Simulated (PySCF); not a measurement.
Computed XPS line lists of a few unrelated compounds.

Method: delta-SCF UKS SCAN, pcX-2 on the ionised atom, pcseg-1 elsewhere, spin-free X2C (PySCF). Geometries: PBE0-D3(BJ)/def2-SVP; isolated species, one conformer each.

Line lists (1s up to Mg, 2p3/2 beyond, nothing for Ge; areas count atoms within a level, one atom standing for each set equivalent by bonding):
1. B 1s: 192.89 eV; C 1s: 291.00 eV; P 2p3/2: 137.11 eV
2. C 1s: 290.15 eV; N 1s: 403.94 eV; Si 2p3/2: 106.61 eV
3. C 1s: 290.16 (area 1), 290.49 (area 1), 290.50 (area 1), 290.55 (area 1) eV
4. C 1s: 289.69 (area 1), 289.98 (area 1), 289.99 (area 1), 290.01 (area 1), 290.44 (area 1), 290.49 (area 1), 290.55 (area 1), 290.57 (area 1) eV
5. C 1s: 283.92 (area 2), 284.30 (area 2) eV; N 1s: 397.70 eV

Structures:
A. `C1C[SiH2]N[SiH2]1`
B. `c1[n-]ccc1`
C. `[GeH3][CH2]CCC`
D. `CCC1=CCC=CC1`
E. `[BH3-][P+](C)(C)C`

**Question.** Match each list to its structure.

**Answer.** 
- 1 = E: no other candidate has this set of levels. B 1s: 192.89 four-coordinate boron; C 1s: 291.00 sp3 carbon bound to phosphorus (×3); P 2p3/2: 137.11 phosphorus bonded to B and 3 C.
- 2 = A: no other candidate has this set of levels. C 1s: 290.15 sp3 carbon bound to silicon (×2); N 1s: 403.94 nitrogen bridging silicon atoms; Si 2p3/2: 106.61 SiH2 silicon (×2).
- 3 = C: no other candidate has these counts of sites. C 1s: 290.16 sp3 carbon bound to germanium, 290.49 chain CH2 carbon, 290.50 chain CH2 carbon, 290.55 methyl carbon.
- 4 = D: no other candidate has these counts of sites. C 1s: 289.69 alkene CH carbon, 289.98 fully substituted alkene carbon, 289.99 alkene CH carbon, 290.01 alkene CH carbon, 290.44 methyl carbon, 290.49 allylic carbon, 290.55 allylic carbon, 290.57 allylic carbon.
- 5 = B: no other candidate has this set of levels. C 1s: 283.92 aromatic CH carbon (×2), 284.30 aromatic CH next to a ring nitrogen (×2); N 1s: 397.70 two-coordinate ring nitrogen.

2p3/2 and 2p1/2 are the ΔSCF energy of one spin-free 2p hole plus the eigenvalues of a spin–orbit and ligand-field matrix of the shell.

Time and hardware: 5 timed runs behind this (inputs of 9 to 20 atoms) needed 16 s to 4.4 min of wall time each (median 38 s), on one thread of Arm Neoverse V1 (where recorded). Some hosts were shared with other jobs, which can slow a run.
